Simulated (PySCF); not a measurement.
## Si–H bond dissociation enthalpy (kJ/mol), weakest such bond computed

These are calculated values, M06-2X/def2-TZVP in PySCF (grid level 3) at geometries from PBE0-D3(BJ)/def2-SVP. Enthalpies at 298.15 K use unscaled PBE0-D3(BJ)/def2-SVP harmonic frequencies.

```tsv
molecule	value	site or products
disilanol, O[SiH2][SiH3] (H6OSi2)	358	O[SiH2][SiH2] + H•
disilane, [SiH3][SiH3] (H6Si2)	361	[SiH2][SiH3] + H•
silylselanylsilane, [SiH3][Se][SiH3] (H6SeSi2)	362	[SiH2][Se][SiH3] + H•
methylsulfanylsilane, CS[SiH3] (CH6SSi)	363	CS[SiH2] + H•
sulfanylsilane, [SiH3]S (H4SSi)	364	[SiH2]S + H•
[SiH3]C#C[SiH3] (C2H6Si2)	366	[SiH2]C#C[SiH3] + H•
dichlorosilane, Cl[SiH2]Cl (Cl2H2Si)	371	Cl[SiH]Cl + H•
chlorosilane, [SiH3]Cl (ClH3Si)	372	[SiH2]Cl + H•
C=N[SiH2]Cl (CH4ClNSi)	373	C=N[SiH]Cl + H•
methylsilane, C[SiH3] (CH6Si)	375	C[SiH2] + H•
CO[SiH3] (CH6OSi)	377	CO[SiH2] + H•
F[SiH2]F (F2H2Si)	392	F[SiH]F + H•
```

Gas phase, one low conformer a species, no spin-orbit coupling; the best conformer of a species may have been missed, which can turn small differences round.

Cost: 12 timed runs behind this (inputs of 5 to 10 atoms) took 39 s to 8.2 min of wall time each (median 3.3 min), on one thread of various AMD EPYC, Arm Neoverse and Intel Xeon processors. The hosts were shared, so the times are rough.
